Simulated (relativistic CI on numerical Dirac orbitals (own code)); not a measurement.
Method of calculation: Dirac-Coulomb-Breit CI, separate exchange-only KLI orbitals for each configuration, model QED (radiative potential, 1s self-energy scaled to tabulated hydrogen-like ionisation energies), unscaled Slater integrals (own radial code, finite nucleus).

The strongest absorption lines from the ground level of an ion, among the configurations computed and to levels below about 770 eV (vacuum wavelength in Å, gf): 19.885 (0.012), 23.165 (0.16), 24.450 (6.3), 24.622 (0.0093), 24.915 (8.1e-05), 24.934 (0.00028), 25.499 (1.4), 25.774 (0.00027).

**Question.** Which ion is it?
A. Md43+
B. Ts59+
C. Mt51+
D. Nh55+

**Answer.** C. Mt51+ has 58 electrons and the ground level 4s2 4p6 4d10 4f12 3H_6; the strongest line goes to 4s2 4p6 4d9 4f13 3G°_5. The pattern of lines fixes the number of electrons, and along that sequence the line energies rise steadily with the charge (about as its square where n changes within one kind of shell, about linearly where n is kept but much faster in heavy ions where fine structure, which grows about as Z⁴, sets the gap, and irregularly where shells cross), which fixes Z. Configurations outside the model, such as inner-shell arrays, can give stronger lines. At this charge energies of transitions that change n are usually good to better than 1 %, and those within a shell (Δn = 0) to a few per cent.

LS names give the leading component of a level, which can be under half, so a name can repeat, a term be missing and a line seem to break the LS rules.

Cost: the run behind this took 3.5 s of wall time on one thread (processor not recorded).
